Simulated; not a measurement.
Harmonic frequencies (cm⁻¹) at PBE0-D4/def2-TZVP from the program: 58, 94, 126, 178, 302, 400, 486, 523, 573, 661, 690, 812, 856, 859, 932, 1036, 1141, 1305, 1409, 1465, 2186, 2189, 2584, 2712, 2980, 3087, 3140.

Each molecule was computed in one conformer, which needn't be the lowest.

Which molecule is it?
A. `CB([SiH3])S`
B. `B[SiH](C)S`
C. `CB[SiH2]S`
D. `B[SiH2]CS`

C.

Wall times of runs on species here: PBE0-D4/def2-TZVP vibrational analysis (4 runs), 2.7 to 5.8 min each. They ran on 2 threads of various AMD EPYC and Arm Neoverse processors. Shared hosts; development build.
